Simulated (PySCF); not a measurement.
Work out the structure from these simulated measurements.

Formula: C2H3NSe.

- Dipole: 4.41 D [wB97X-D/def2-SVPD]
- UV, strongest line: among the 10 lowest singlet transitions: S9 at 8.07 eV (154 nm, f = 0.228) [TDDFT wB97X-D/def2-SVPD]
- XPS: C1s 292.0, C1s 292.2, N1s 404.9 eV [ΔSCF SCAN, pcX-2 on the ionised atom, pcseg-1 elsewhere, spin-free X2C]
- Rotational structure: rotational constants A, B, C: 10.291, 3.467, 2.638 GHz [PBE0-D3(BJ)/def2-SVP]
- Triplet: lowest triplet excitation (Tamm–Dancoff): 4.33 eV [TDA wB97X-D/def2-SVPD]
- 13C NMR: chemical shifts (computed TMS as zero) by class: 118.2 (1 C), 16.2 (1 C) ppm [GIAO PBE0/pcSseg-1]
- UV, first state: lowest singlet excitation: 4.69 eV (264 nm, f = 0.000) [TDDFT wB97X-D/def2-SVPD]
- Polarisability: 55.5 au [wB97X-D/def2-SVPD]
- Couplings: largest of the computed one-bond spin–spin couplings (means over like bonds): 13C–1H +154.6 (×3), 15N–13C -8.5 Hz [B3LYP/pcJ-1 (pcSseg-1 on Se)]

Electronic properties: PySCF, gas phase, density fitting. Levels stand in brackets. Geometry: PBE0-D3(BJ)/def2-SVP; no solvent, vibrations or thermal averaging. The calculation (core ionisation apart) is non-relativistic and has no spin–orbit coupling, an omission that weighs most on selenium. Each NMR value is the plain mean over a class of atoms that symmetry, rotation or inversion makes alike.

Question: What is the compound? Reason from the data.

Answer: Numbering: `[CH3:1][Se:2][C:3]#[N:4]`. 2 carbons fall into 2 classes; from least to most shielded: cyano carbon [C3] (118.2 ppm), sp3 carbon bound to selenium [C1] (16.2 ppm). The couplings run between: +154.6 Hz, sp3 carbon bound to selenium [C1] and its hydrogen (with 2 like pairs); -8.5 Hz, cyano nitrogen [N4] and cyano carbon [C3]. The core levels belong to: C1s 292.0 eV, sp3 carbon bound to selenium [C1]; C1s 292.2 eV, cyano carbon [C3]; N1s 404.9 eV, cyano nitrogen [N4]. No core level of Se was computed. The optimised geometry has point group Cs and is an asymmetric top. Structure: methyl selenocyanate, `C[Se]C#N`. Computed isomers that give other values at the same levels: `N#CC[SeH]` (rotational constant A: 20.480 GHz; this holds for the one conformer computed). The assignments are read from this structure; whether some other isomer fits the data as well wasn't checked. NMR values of atoms bound to Se lack the spin–orbit term that these neighbours bring.

Timing: 6 timed runs behind this (inputs of 7 atoms) took 5.5 to 21 s of wall time each (median 15 s), on one thread (processor not recorded). Of these: PBE0/pcSseg-1 NMR shielding, 5.5 s; TDDFT wB97X-D/def2-SVPD, 16 s; PBE0-D3(BJ)/def2-SVP geometry optimisation (2 runs), 17 to 21 s each. Each time covers all that its run computed.
